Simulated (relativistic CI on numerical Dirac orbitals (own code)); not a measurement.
**Energy levels of Ts CVII**

Method of calculation: Dirac-Coulomb-Breit CI, orbitals from a KLI potential per configuration, QED by a radiative potential, unscaled Slater integrals (own radial code, finite nucleus).

Configuration list (outside the closed core [Ne]): 3s, 3p, 3d, 4s, 4p, 4d, 4f, 5s, 5p, 5d, 5f, 5g, 6s, 6p, 6d, 7s, 7p. Levels of other configurations are missing.

The lowest level is 3s 2S_1/2, with 100 % of that term; Hund's rules for 3s give 2S with J = 1/2, in agreement.

```
No.  Configuration  Term    J   E (Ry)    %  Next component (%)  Landé g  Lifetime (s)
  1             3s    2S  1/2     0.00  100                        1.941              
  2             3p   2P°  1/2    21.85  100                        0.604      1.42e-11
  3             3p   2P°  3/2   314.80  100                        1.294      3.91e-15
  4             3d    2D  3/2   338.91  100                        0.760      4.99e-15
  5             3d    2D  5/2   389.22  100                        1.164      2.55e-13
  6             4s    2S  1/2   798.41  100                        1.970      1.25e-15
  7             4p   2P°  1/2   807.08  100                        0.633      1.01e-15
  8             4p   2P°  3/2   925.86  100                        1.312      4.89e-15
  9             4d    2D  3/2   934.96  100                        0.778      1.57e-15
 10             4d    2D  5/2   956.73  100                        1.180      1.11e-15
 11             4f   2F°  5/2   960.64  100                        0.837      5.01e-16
 12             4f   2F°  7/2   970.21  100                        1.124      5.44e-16
 13             5s    2S  1/2  1143.38  100                        1.982      1.71e-15
 14             5p   2P°  1/2  1147.60  100                        0.646      1.34e-15
 15             5p   2P°  3/2  1206.61  100                        1.320      6.01e-15
 16             5d    2D  3/2  1211.03  100                        0.786      2.02e-15
 17             5d    2D  5/2  1222.24  100                        1.187      1.51e-15
 18             5f   2F°  5/2  1224.22  100                        0.844      9.48e-16
 19             5f   2F°  7/2  1229.16  100                        1.131      1.04e-15
 20             5g    2G  7/2  1229.41  100                        0.876      1.68e-15
 21             5g    2G  9/2  1232.28  100                        1.099      1.74e-15
 22             6s    2S  1/2  1322.05  100                        1.989      2.54e-15
 23             6p   2P°  1/2  1324.40  100                        0.652      1.98e-15
 24             6p   2P°  3/2  1357.78  100                        1.324      7.93e-15
 25             6d    2D  3/2  1360.26  100                        0.790      2.85e-15
 26             6d    2D  5/2  1366.75  100                        1.191      2.23e-15
 27             7s    2S  1/2  1426.12  100                        1.993      3.77e-15
 28             7p   2P°  1/2  1427.56  100                        0.656      2.98e-15
 29             7p   2P°  3/2  1448.21  100                        1.327      1.10e-14
```

Energies count from the lowest computed level; ° marks odd parity; lifetimes are radiative, by E1, M1, E2, M2 decay to levels of this space only.

The mean weight of the leading LS term, summed over parents, in these 29 levels is 100 %, and that of the leading jj configuration (from the same eigenvectors) 100 %.

At this charge energies of transitions that change n are usually good to better than 1 %, and those within a shell (Δn = 0) to a few per cent.

The calculation behind this needed 1.4 s of wall time on one thread (processor not recorded).
